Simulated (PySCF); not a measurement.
Molecular orbitals of BeAt

PBE at R = 2.304 Å; PySCF, scalar-relativistic core potentials, basis sets Be def2-SVPD, At def2-SVPD with ECP60. State: ²Σ⁺ (doublet), unpaired electrons σ ↑. Only the outer orbitals are listed, counted within each symmetry, core potentials removing the inner ones.

```json
{"spin": "α", "orbital": "5σ", "occ.": "1", "ε (eV)": "-19.22", "on Be (%)": "1", "main shells (%)": "98 At s"}
{"spin": "α", "orbital": "6σ", "occ.": "1", "ε (eV)": "-8.70", "on Be (%)": "31", "main shells (%)": "67 At p, 26 Be s"}
{"spin": "α", "orbital": "3π", "occ.": "1", "ε (eV)": "-6.65", "on Be (%)": "7", "main shells (%)": "93 At p"}
{"spin": "α", "orbital": "3π", "occ.": "1", "ε (eV)": "-6.65", "on Be (%)": "7", "main shells (%)": "93 At p"}
{"spin": "α", "orbital": "7σ", "occ.": "1", "ε (eV)": "-5.15", "on Be (%)": "87", "main shells (%)": "56 Be s, 31 Be p, 10 At p"}
{"spin": "α", "orbital": "4π", "occ.": "0", "ε (eV)": "-2.40", "on Be (%)": "90", "main shells (%)": "90 Be p"}
{"spin": "α", "orbital": "4π", "occ.": "0", "ε (eV)": "-2.40", "on Be (%)": "90", "main shells (%)": "90 Be p"}
{"spin": "α", "orbital": "8σ", "occ.": "0", "ε (eV)": "-0.49", "on Be (%)": "69", "main shells (%)": "57 Be p, 37 At p, 12 Be s"}
{"spin": "β", "orbital": "5σ", "occ.": "1", "ε (eV)": "-19.18", "on Be (%)": "1", "main shells (%)": "99 At s"}
{"spin": "β", "orbital": "6σ", "occ.": "1", "ε (eV)": "-8.53", "on Be (%)": "26", "main shells (%)": "71 At p, 18 Be s"}
{"spin": "β", "orbital": "3π", "occ.": "1", "ε (eV)": "-6.61", "on Be (%)": "4", "main shells (%)": "95 At p"}
{"spin": "β", "orbital": "3π", "occ.": "1", "ε (eV)": "-6.61", "on Be (%)": "4", "main shells (%)": "95 At p"}
{"spin": "β", "orbital": "7σ", "occ.": "0", "ε (eV)": "-3.14", "on Be (%)": "89", "main shells (%)": "82 Be s"}
{"spin": "β", "orbital": "4π", "occ.": "0", "ε (eV)": "-1.46", "on Be (%)": "83", "main shells (%)": "83 Be p, 14 At d"}
{"spin": "β", "orbital": "4π", "occ.": "0", "ε (eV)": "-1.46", "on Be (%)": "83", "main shells (%)": "83 Be p, 14 At d"}
```

Which are the highest filled and the lowest empty level, where do they sit, and how wide is the gap?

Highest filled α 7σ at -5.15 eV (in %: 56 Be s, 31 Be p, 10 At p); lowest empty β 7σ at -3.14 eV (in %: 82 Be s); the gap at PBE is 2.01 eV.

```
bond order (Mayer)                               : 1.22
⟨S²⟩                                             : 0.754
charge on Be (Mulliken, basis-dependent)         : 0.30
charge on Be (Löwdin, basis-dependent)           : 0.12
dipole moment (positive dipole means Be(−)At(+)) : -0.18 D
polarisability along the bond                    : 89.5 bohr³
polarisability across the bond                   : 64.2 bohr³
```

Spin–orbit coupling is left out, which matters for elements this heavy, above all for dissociation energies. The state is the lowest determinant that a PBE0 search found; another state may lie lower at other levels.
